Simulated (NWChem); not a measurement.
System: C$_{2}$H$_{4}$FNOSi; SMILES C([Si@@H]1OC=N1)F

Excerpt of the output:

```
             Northwest Computational Chemistry Package (NWChem) 7.3.0
             --------------------------------------------------------

                             Geometry "geometry" -> ""
                             -------------------------

 Output coordinates in angstroms (scale by  1.889725989 to convert to a.u.)

  No.       Tag          Charge          X              Y              Z
 ---- ---------------- ---------- -------------- -------------- --------------
    1 F                    9.0000    -0.35494700    -2.54520700     0.00206900
    2 C                    6.0000     0.33106600    -1.47844300     0.54215400
    3 Si                  14.0000    -0.00623700     0.07125400    -0.47698200
    4 N                    7.0000    -1.18055100     1.26657900     0.10938600
    5 C                    6.0000    -0.13159200     1.96838100     0.34045300
    6 O                    8.0000     1.05715000     1.37614400     0.01566000
    7 H                    1.0000     0.02594400    -1.33254400     1.59279100
    8 H                    1.0000     1.41509000    -1.69752500     0.53884100
    9 H                    1.0000     0.02402300    -0.22550200    -1.93028400
   10 H                    1.0000    -0.07607600     2.98203100     0.76958100

 Effective nuclear repulsion energy (a.u.)     293.5727008682

                                 NWChem DFT Module
                                 -----------------

 Summary of "ao basis" -> "ao basis" (spherical)
 ------------------------------------------------------------------------------
       Tag                 Description            Shells   Functions and Types
 ---------------- ------------------------------  ------  ---------------------
 F                          def2-svp                 6       14   3s2p1d
 C                          def2-svp                 6       14   3s2p1d
 Si                         def2-svp                 8       18   4s3p1d
 N                          def2-svp                 6       14   3s2p1d
 O                          def2-svp                 6       14   3s2p1d
 H                          def2-svp                 3        5   2s1p

 in cosmo_initialize ...
 calling solv_data for solv:cychexan

 solvent parameters
 solvname_short: cychexan
 solvname_long:  cyclohexane
 dielec:        2.0165
 dielecinf:     2.0352
 nonaqueous SMD model solvent descriptors
 dielec:        2.0165
 sola:          0.0000
 solb:          0.0000
 solc:          0.0000
 solg:         35.4800
 solh:          0.0000
 soln:          1.4266

          ---------------
          -cosmo- solvent
          ---------------
 Cosmo: York-Karplus, doi: 10.1021/jp992097l
 dielectric constant -eps-     =   2.02
 screen = (eps-1)/(eps    )    =   0.50409
 surface charge correction     = lagrangian

   van der Waals surface
 --------------------------

 ---------- ATOMIC COORDINATES (A.U.) ------------ VDWR(ANG.) --
     1   -0.67075257   -4.80974381    0.00390984     1.730
     2    0.62562402   -2.79385216    1.02452250     1.850
     3   -0.01178622    0.13465054   -0.90136528     2.470
     4   -2.23091791    2.39348725    0.20670957     1.890
     5   -0.24867282    3.71970073    0.64336288     1.850
     6    1.99772383    2.60053508    0.02959311     2.294
     7    0.04902705   -2.51814303    3.00993855     1.200
     8    2.67413235   -3.20785711    1.01826184     1.200
     9    0.04539689   -0.42613699   -3.64770784     1.200
    10   -0.14376279    5.63522148    1.45429722     1.200
 number of segments per atom =        128
 number of   points per atom =        128
 atom (   nspa,  nppa )
 ----------------------
    1 (     81,     0 )       0
    2 (     29,     0 )       0
    3 (     55,     0 )       0
    4 (     57,     0 )       0
    5 (     32,     0 )       0
    6 (     72,     0 )       0
    7 (     51,     0 )       0
    8 (     52,     0 )       0
    9 (     31,     0 )       0
   10 (     51,     0 )       0
 number of -cosmo- surface points =      511
 molecular surface =    133.158 angstrom**2
 molecular volume  =    123.856 angstrom**3
 -lineq- algorithm             =   0
 -bem- low  level              =   3
 -bem- from -octahedral-
 gaussian surface charge width =   4.50000
 degree of switching           =   1.00000
 switching function tolerance  =   0.00010
 atomic radii =
 --------------
    1  9.000  1.730
    2  6.000  1.850
    3 14.000  2.470
    4  7.000  1.890
    5  6.000  1.850
    6  8.000  2.294
    7  1.000  1.200
    8  1.000  1.200
    9  1.000  1.200
   10  1.000  1.200
 ...... end of -cosmo- initialization ......

 nat:                    10
 ixmem:                  5529
 calling mnsol_interface()
 G(SMD-CDS) energy (kcal/mol)  =     0.835
 SMD-CDS SASA (angstrom**2)    =   147.701

            General Information
            -------------------
          SCF calculation type: DFT
          Wavefunction type:  closed shell.
          No. of atoms     :    10
          No. of electrons :    54
           Alpha electrons :    27
            Beta electrons :    27
          Charge           :     0
          Spin multiplicity:     1
          Use of symmetry is: off; symmetry adaption is: off
          Maximum number of iterations: 150
          AO basis - number of functions:   108
                     number of shells:    50
          Convergence on energy requested:  1.00D-06
          Convergence on density requested:  1.00D-05
          Convergence on gradient requested:  5.00D-04

              XC Information
              --------------
                         B3LYP Method XC Potential
                     Hartree-Fock (Exact) Exchange  0.200
                        Slater Exchange Functional  0.800 local
                    Becke 1988 Exchange Functional  0.720 non-local
              Lee-Yang-Parr Correlation Functional  0.810
                  VWN I RPA Correlation Functional  0.190 local

             Grid Information
             ----------------
          Grid used for XC integration:  medium
          Radial quadrature: Mura-Knowles
          Angular quadrature: Lebedev.
          Tag              B.-S. Rad. Rad. Pts. Rad. Cut. Ang. Pts.
          ---              ---------- --------- --------- ---------
          F                   0.50       49          13.0       434
          C                   0.70       49          11.0       434
          Si                  1.10       88          10.0       590
          N                   0.65       49          11.0       434
          O                   0.60       49           9.0       434
          H                   0.35       45          12.0       434
          Grid pruning is: on
          Number of quadrature shells:   513
          Spatial weights used:  Erf1

      Superposition of Atomic Density Guess
      -------------------------------------

 Sum of atomic energies:        -594.21312826

      Non-variational initial energy
      ------------------------------

 Total energy =    -596.922048
 1-e energy   =   -1403.383022
 2-e energy   =     512.888273
 HOMO         =      -0.331810
 LUMO         =       0.018151

   convergence    iter        energy       DeltaE   RMS-Dens  Diis-err
 ---------------- ----- ----------------- --------- --------- ---------
     COSMO gas phase
 d= 0,ls=0.0,diis     1   -597.4633075909 -8.91D+02  1.63D-02  1.20D+00
 d= 0,ls=0.0,diis     2   -597.3288044484  1.35D-01  9.57D-03  2.66D+00
 d= 0,ls=0.0,diis     3   -597.5995508055 -2.71D-01  2.85D-03  8.57D-02
 d= 0,ls=0.0,diis     4   -597.6017058489 -2.16D-03  1.44D-03  7.23D-02
 d= 0,ls=0.0,diis     5   -597.6090257534 -7.32D-03  2.70D-04  1.25D-03
  Resetting Diis
 d= 0,ls=0.0,diis     6   -597.6091502377 -1.24D-04  5.65D-05  4.55D-05
 d= 0,ls=0.0,diis     7   -597.6091553068 -5.07D-06  3.83D-05  8.57D-06
 d= 0,ls=0.0,diis     8   -597.6091542498  1.06D-06  2.21D-05  1.86D-05
 d= 0,ls=0.0,diis     9   -597.6091562688 -2.02D-06  2.93D-06  2.01D-07
 d= 0,ls=0.0,diis    10   -597.6091562892 -2.04D-08  9.08D-07  1.63D-08

   convergence    iter        energy       DeltaE   RMS-Dens  Diis-err
 ---------------- ----- ----------------- --------- --------- ---------
     COSMO solvation phase
 d= 0,ls=0.0,diis     1   -597.6131366673 -3.98D-03  8.60D-04  1.14D-03
 d= 0,ls=0.0,diis     2   -597.6132682885 -1.32D-04  3.00D-04  1.59D-03
 d= 0,ls=0.0,diis     3   -597.6134197418 -1.51D-04  1.02D-04  2.83D-04
 d= 0,ls=0.0,diis     4   -597.6134452958 -2.56D-05  3.63D-05  4.05D-05
 d= 0,ls=0.0,diis     5   -597.6134487989 -3.50D-06  8.88D-06  2.31D-06
 d= 0,ls=0.0,diis     6   -597.6134490074 -2.09D-07  2.47D-06  1.15D-07

         Total DFT energy =     -597.613449007373
      One electron energy =    -1406.486084061652
           Coulomb energy =      574.730954593157
    Exchange-Corr. energy =      -59.296752892461
 Nuclear repulsion energy =      293.572700868154

             COSMO energy =       -0.134267514570

 Numeric. integr. density =       54.000002040940

                                COSMO-SMD solvation results
                                ---------------------------

             internal energy in gas <Psi(g)|H|Psi(g)> =      -597.609156289187
         internal energy in solvent <Psi(s)|H|Psi(s)> =      -597.608817274608
                               delta internal energy  =         0.000339014579 (    0.21 kcal/mol)
   total free energy in solvent <Psi(s)|H+V/2|Psi(s)> =      -597.614780298311
 polarization energy contribution <Psi(s)|V/2|Psi(s)> =        -0.005963023703 (   -3.74 kcal/mol)
    total free energy in solvent including G(SMD-CDS) =      -597.613449007373
                       G(SMD-CDS) energy contribution =         0.001331290938 (    0.84 kcal/mol)
     1 M fixed-concentration free energy of solvation =        -0.004292718186 (   -2.69 kcal/mol)

                       DFT Final Molecular Orbital Analysis
                       ------------------------------------

 Vector   25  Occ=2.000000D+00  E=-3.172374D-01
              MO Center=  8.8D-02, -9.8D-01,  9.4D-02, r^2= 3.3D+00
   Bfn.  Coefficient  Atom+Function         Bfn.  Coefficient  Atom+Function
  ----- ------------  ---------------      ----- ------------  ---------------
     5      0.258386   1 F  py                6     -0.254678   1 F  pz
    19      0.245522   2 C  py               20     -0.236829   2 C  pz
     8     -0.196652   1 F  py               37     -0.194716   3 Si py
     9      0.184071   1 F  pz               79      0.180642   6 O  py
    17      0.151934   2 C  s                38      0.152546   3 Si pz

 Vector   26  Occ=2.000000D+00  E=-2.873370D-01
              MO Center= -1.5D-01,  1.3D+00,  1.0D-01, r^2= 2.0D+00
   Bfn.  Coefficient  Atom+Function         Bfn.  Coefficient  Atom+Function
  ----- ------------  ---------------      ----- ------------  ---------------
    80      0.391797   6 O  pz               52      0.387000   4 N  pz
    83      0.317891   6 O  pz               55     -0.300082   4 N  pz
    66     -0.185184   5 C  pz               79     -0.157728   6 O  py
    51     -0.146440   4 N  py               82     -0.134815   6 O  py
    54      0.122160   4 N  py               69     -0.107183   5 C  pz

 Vector   27  Occ=2.000000D+00  E=-2.786562D-01
              MO Center= -7.6D-01,  1.3D+00,  1.1D-01, r^2= 2.2D+00
   Bfn.  Coefficient  Atom+Function         Bfn.  Coefficient  Atom+Function
  ----- ------------  ---------------      ----- ------------  ---------------
    50      0.427036   4 N  px               53     -0.309824   4 N  px
    78     -0.293455   6 O  px               81     -0.231241   6 O  px
    51     -0.221677   4 N  py               49      0.183606   4 N  s
    48      0.164698   4 N  s                36      0.149758   3 Si px
    54      0.129104   4 N  py               37     -0.118132   3 Si py

 Vector   28  Occ=0.000000D+00  E=-1.527910D-02
              MO Center= -2.8D-01,  1.2D+00,  7.1D-02, r^2= 3.2D+00
   Bfn.  Coefficient  Atom+Function         Bfn.  Coefficient  Atom+Function
  ----- ------------  ---------------      ----- ------------  ---------------
    69      0.511768   5 C  pz               17      0.463374   2 C  s
    41     -0.438201   3 Si pz               66      0.431484   5 C  pz
    40      0.415998   3 Si py               55     -0.322009   4 N  pz
    52      0.284965   4 N  pz               39      0.269383   3 Si px
   100     -0.254166   9 H  s                22      0.232190   2 C  py

 Vector   29  Occ=0.000000D+00  E=-1.150680D-02
              MO Center= -1.1D-01,  5.5D-02, -3.5D-01, r^2= 3.6D+00
   Bfn.  Coefficient  Atom+Function         Bfn.  Coefficient  Atom+Function
  ----- ------------  ---------------      ----- ------------  ---------------
    39      0.745732   3 Si px               49      0.404883   4 N  s
    77     -0.396389   6 O  s               100      0.330795   9 H  s
    41      0.283271   3 Si pz               36      0.264448   3 Si px
    40      0.241608   3 Si py               69     -0.233901   5 C  pz
    66     -0.221196   5 C  pz               17     -0.179201   2 C  s

 Vector   30  Occ=0.000000D+00  E= 4.587420D-02
              MO Center=  3.1D-01, -7.0D-01, -2.7D-01, r^2= 4.3D+00
   Bfn.  Coefficient  Atom+Function         Bfn.  Coefficient  Atom+Function
  ----- ------------  ---------------      ----- ------------  ---------------
    17      1.233597   2 C  s                40      1.089348   3 Si py
    90     -0.767020   7 H  s               100      0.729492   9 H  s
    39     -0.610097   3 Si px               49     -0.508364   4 N  s
    22      0.489458   2 C  py               32     -0.441430   3 Si s
    41      0.389362   3 Si pz               95     -0.370575   8 H  s

     Multipole analysis of the density
     ---------------------------------

     L   x y z        total         alpha         beta         nuclear
     -   - - -        -----         -----         ----         -------
     0   0 0 0     -0.000000    -27.000000    -27.000000     54.000000

     1   1 0 0      0.751805      0.850859      0.850859     -0.949914
     1   0 1 0     -0.017266     -0.605773     -0.605773      1.194280
     1   0 0 1      0.194235     -0.373827     -0.373827      0.941889

     2   2 0 0    -34.319999    -57.516435    -57.516435     80.712870
     2   1 1 0     -0.688893     -4.158495     -4.158495      7.628097
     2   1 0 1      0.490954     -1.130401     -1.130401      2.751756
     2   0 2 0    -31.630381   -256.355034   -256.355034    481.079687
     2   0 1 1      0.008597      0.854861      0.854861     -1.701124
     2   0 0 2    -28.540948    -37.260169    -37.260169     45.979390
```

Level: B3LYP/def2-SVP, SMD on the gas-phase geometry. Structure relaxed at the PBE0/def2-SVP level. Solvent: cyclohexane.

### Question
Which NWChem input produces such a log?

### Answer
Several could match; the one computed here: the input that was run:
```
start job
memory heap 200 mb stack 900 mb global 1100 mb
geometry units angstroms noautosym nocenter noautoz
  F     -0.354947    -2.545207     0.002069
  C      0.331066    -1.478443     0.542154
  Si    -0.006237     0.071254    -0.476982
  N     -1.180551     1.266579     0.109386
  C     -0.131592     1.968381     0.340453
  O      1.057150     1.376144     0.015660
  H      0.025944    -1.332544     1.592791
  H      1.415090    -1.697525     0.538841
  H      0.024023    -0.225502    -1.930284
  H     -0.076076     2.982031     0.769581
end
basis spherical
  F library def2-svp
  C library def2-svp
  Si library def2-svp
  N library def2-svp
  O library def2-svp
  H library def2-svp
end
dft
  xc b3lyp
  iterations 150
end
cosmo
  do_cosmo_smd true
  solvent cychexan
end
task dft energy
```
